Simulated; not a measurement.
A nudged elastic band was laid between two geometries of C2H8FNSi (13 atoms, charge 0, multiplicity 1).

All numbers below come from RKS PBE-D4/def2-SVP.

* movable images: 5
* climbing image: yes
* spring: 5.0 eV/Å²
* optimiser: quadratic models (default)
* start path: through a guess of the saddle point
* force threshold: 0.05 eV/Å
* iteration limit: 60
* end points: relaxed

Initial state:

```xyz
13
Properties=species:S:1:pos:R:3
C -0.727 -0.936 1.233
C 0.622 -0.662 0.588
F 1.272 -1.884 0.313
Si 0.529 0.289 -1.074
N -0.261 1.830 -0.822
H -1.390 -1.506 0.550
H -1.225 0.021 1.492
H -0.609 -1.525 2.167
H 1.267 -0.092 1.298
H 1.919 0.588 -1.560
H -0.151 -0.641 -2.055
H 0.053 2.623 -1.387
H -1.280 1.859 -0.730
```

Final state:

```xyz
13
Properties=species:S:1:pos:R:3
C -0.738 -0.970 1.196
C 0.601 -0.738 0.517
F 1.160 -1.977 0.135
Si 0.511 0.330 -1.072
N -0.181 1.891 -0.683
H -0.626 -1.627 2.084
H -1.462 -1.449 0.505
H -1.163 -0.003 1.536
H 1.307 -0.260 1.236
H 1.900 0.589 -1.586
H -0.250 -0.489 -2.091
H 0.155 2.702 -1.209
H -1.194 1.965 -0.554
```

Question: Which bonds break or form, and what moves?

Answer: No bond is made or broken. The dihedral H6–C1–C2–Si4 goes from 57 to 178°. The two ends are copies of one structure, up to a mirror image or an exchange of like atoms.

Question: What energy profile does the band end with?

Answer: The forces met the threshold. The highest image is number 3 of 0 to 6, 3.6 kcal/mol above the ends, which have the same energy within 2 meV. A vibrational analysis at the climbing image gives one clearly imaginary mode, 248i cm⁻¹: a first-order saddle point.

```json
{"image": "0", "path coordinate (Å)": "0.00", "energy (kcal/mol)": "0.0", "dihedral H6–C1–C2–Si4 (°)": "57"}
{"image": "1", "path coordinate (Å)": "0.63", "energy (kcal/mol)": "0.7", "dihedral H6–C1–C2–Si4 (°)": "73"}
{"image": "2", "path coordinate (Å)": "1.26", "energy (kcal/mol)": "2.5", "dihedral H6–C1–C2–Si4 (°)": "94"}
{"image": "3", "path coordinate (Å)": "1.88", "energy (kcal/mol)": "3.6", "dihedral H6–C1–C2–Si4 (°)": "116"}
{"image": "4", "path coordinate (Å)": "2.49", "energy (kcal/mol)": "2.6", "dihedral H6–C1–C2–Si4 (°)": "137"}
{"image": "5", "path coordinate (Å)": "3.11", "energy (kcal/mol)": "0.7", "dihedral H6–C1–C2–Si4 (°)": "159"}
{"image": "6", "path coordinate (Å)": "3.72", "energy (kcal/mol)": "0.0", "dihedral H6–C1–C2–Si4 (°)": "178"}
```

Question: What is the geometry of the highest image?

Answer: 
```xyz
13
Properties=species:S:1:pos:R:3:forces:R:3
C -0.753 -0.960 1.203 0.00 0.00 -0.01
C 0.605 -0.704 0.529 0.01 -0.04 0.00
F 1.200 -1.937 0.166 -0.02 0.03 0.01
Si 0.515 0.326 -1.080 -0.01 0.01 -0.01
N -0.138 1.906 -0.703 0.00 -0.02 0.01
H -0.937 -2.052 1.175 0.00 0.00 0.00
H -1.608 -0.478 0.682 0.00 0.00 0.00
H -0.776 -0.635 2.261 0.00 0.00 0.01
H 1.301 -0.208 1.243 0.00 0.00 0.01
H 1.895 0.549 -1.632 0.00 0.00 0.00
H -0.277 -0.510 -2.062 0.00 0.00 0.00
H 0.120 2.684 -1.316 0.00 0.00 0.00
H -1.127 1.984 -0.453 0.00 0.01 -0.01
```

Question: What are the harmonic wavenumbers there?

Answer: 248i, 78, 110, 165, 247, 300, 411, 438, 552, 641, 698, 795, 844, 865, 893, 923, 972, 1033, 1061, 1207, 1268, 1329, 1404, 1415, 1499, 2105, 2177, 2963, 2969, 3051, 3082, 3484, 3576 cm⁻¹.

The band took 7 iterations and of the order of 2.2 core-minutes.

The run took 69 s on 2 threads of Intel(R) Xeon(R) CPU @ 2.80GHz (Skylake/Cascade Lake) (shared host), peak memory 0.17 GiB.
